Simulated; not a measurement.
GaMe2(NH2) (C₂H₈GaN). Charge 0, multiplicity 1. Geometry B3LYP-D4/def2-SVP; atoms count from 1.

```xyz
12

C    -0.7638   -1.7127   -0.4084
C     1.6847    0.5534    0.7336
Ga   -0.0861    0.1087   -0.0312
N    -1.1968    1.5069   -0.4237
H    -1.7555   -1.6915   -0.8865
H    -0.8432   -2.2931    0.5262
H    -0.0698   -2.2562   -1.0709
H     1.8011    1.6359    0.8993
H     2.4893    0.2189    0.0569
H     1.8334    0.0361    1.6962
H    -2.1243    1.4102   -0.8241
H    -0.9688    2.4834   -0.2674
```

**Question.** Estimate the Mulliken populations from the PBE0/def2-TZVP orbitals of the program.

**Answer.** 
```json
{"atom": "C1", "charge (e)": "-0.58"}
{"atom": "C2", "charge (e)": "-0.58"}
{"atom": "Ga3", "charge (e)": "0.52"}
{"atom": "N4", "charge (e)": "-0.65"}
{"atom": "H5", "charge (e)": "0.14"}
{"atom": "H6", "charge (e)": "0.14"}
{"atom": "H7", "charge (e)": "0.14"}
{"atom": "H8", "charge (e)": "0.14"}
{"atom": "H9", "charge (e)": "0.14"}
{"atom": "H10", "charge (e)": "0.14"}
{"atom": "H11", "charge (e)": "0.23"}
{"atom": "H12", "charge (e)": "0.23"}
```
Mulliken values depend strongly on the basis.

**Question.** And the Mayer bond orders between heavy atoms (over 0.3)?

**Answer.** C1–Ga3 0.98 (1.98 Å); C2–Ga3 0.98 (1.98 Å); Ga3–N4 1.17 (1.83 Å).
